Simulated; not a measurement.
Q: Coherent X-ray form factor from a spherical all-electron density. All-electron calculation, non-relativistic Kohn-Sham, LDA (Slater exchange, Perdew-Wang correlation), spin-unpolarised, spherical densities, point nucleus. Program: a radial shooting solver on a logarithmic mesh with Libxc functionals.

| sin(theta)/lambda (1/angstrom) | f0 (electrons) |
|---|---|
| 0.05 | 51.918 |
| 0.1 | 51.673 |
| 0.15 | 51.268 |
| 0.2 | 50.709 |
| 0.25 | 50.003 |
| 0.3 | 49.161 |
| 0.4 | 47.113 |
| 0.5 | 44.668 |
| 0.6 | 41.944 |
| 0.8 | 36.132 |
| 1 | 30.523 |
| 1.25 | 24.627 |
| 1.5 | 20.307 |
| 2 | 15.372 |

The species is in the configuration that NIST lists as its ground one. Which atom or ion scatters so?

A: The astatine ion At33+, [Kr] 4d10 4f6. Extrapolating in s^2 from the first two rows gives f0(0) = 52.0, near the electron count 52; among species with that count, the fall with angle is slower the higher Z, and the table is that of Z = 85; from so few rows the species is fixed only to a neighbour or two.

Time and hardware: the run behind this took 0.1 s of wall time on one thread (processor not recorded).
